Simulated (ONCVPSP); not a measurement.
## gold (Au): what ONCVPSP 4.0.1 does with a changed input

Command:

```bash
oncvpsp.x < Au.dat > Au.out
```

Input:

```
# ATOM AND REFERENCE CONFIGURATION
# atsym  z   nc   nv     iexc    psfile
  Au 79.00    9    5        4      upf
#
#   n    l    f
    1    0    2.00
    2    0    2.00
    2    1    6.00
    3    0    2.00
    3    1    6.00
    3    2   10.00
    4    0    2.00
    4    1    6.00
    4    2   10.00
    4    3   14.00
    5    0    2.00
    5    1    6.00
    5    2   10.00
    6    0    1.00
#
# PSEUDOPOTENTIAL AND OPTIMIZATION
# lmax
    3
#
#   l,   rc,      ep,       ncon, nbas, qcut
    0    1.55    0.00    4    8    7.30
    1    1.10    0.00    4    9    6.40
    2    1.75    0.00    4    8   10.80
    3    0.50    0.00    4    9   36.80
#
# LOCAL POTENTIAL
# lloc, lpopt,  rc(5),   dvloc0
    4    1    0.40   -1.00
#
# VANDERBILT-KLEINMAN-BYLANDER PROJECTORs
# l, nproj, debl
    0    2    3.70
    1    2    3.20
    2    1    2.20
    3    2    1.20
#
# MODEL CORE CHARGE
# icmod, fcfact, rcfact
    1    0.65    0.00
#
# LOG DERIVATIVE ANALYSIS
# epsh1, epsh2, depsh
   -5.00    5.00    0.04
#
# OUTPUT GRID
# rlmax, drl
    1.00    0.01
#
# TEST CONFIGURATIONS
# ncnf
    4
# nvcnf
#   n    l    f
    5
    4    3   14.00
    5    0    2.00
    5    1    6.00
    5    2   10.00
    6    0    0.00
#
    5
    4    3   14.00
    5    0    2.00
    5    1    6.00
    5    2    9.00
    6    0    0.00
#
    5
    4    3   14.00
    5    0    2.00
    5    1    6.00
    5    2    8.00
    6    0    0.00
#
    5
    4    3   13.00
    5    0    2.00
    5    1    6.00
    5    2   10.00
    6    0    1.00
#
```

This is an input that runs to its end, with one change: rlmax set to 1 bohr. The unchanged file is no sound one. Note: ghosts flagged at negative energy: s at -1514.0 eV, p at -710.9 eV, d at -251.6 eV; GHOST(+) flagged for s at 55.4 eV. A true bound ghost makes a file unfit for plane-wave use.

Q: How does the run end?

A: The program refuses the input: "test_data: must have rlmax>rcmax".

```
ONCVPSP  (Optimized Norm-Conservinng Vanderbilt PSeudopotential)
scalar-relativistic version 4.0.1

test_data: must have rlmax>rcmax
ERROR: test_data found   1 ERROR; stopping
```
